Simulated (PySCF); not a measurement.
Ionisation energy of Rn by level of theory

Rn [Rn] (1S) → Rn+ [Xe] 4f14 5d10 6s2 6p5 (2P), as a difference of total energies. Calculation: PySCF 2.14, in aug-cc-pVTZ-PP with one added diffuse shell each of d, f type with ECP60MDF (6s5p5d3f, 67 functions); scalar relativity through the core potential. Correlated levels: valence: 5s2 5p6 5d10 frozen. The calculations carry no spin-orbit coupling.

Q: Order these methods by the ionisation energy they give, lowest first.
A. MN15
B. PBE
C. SCS-MP2 (valence)
D. r2SCAN

A: C (11.486 eV), A (11.529 eV), B (11.621 eV), D (11.679 eV).

The reference lies between the lowest fine-structure levels, while these numbers refer to the centres of the terms.

Errors of the correlated levels include the incompleteness of this basis and the frozen core.

For comparison: 10.748 eV (measured; NIST Atomic Spectra Database, ionization energies).
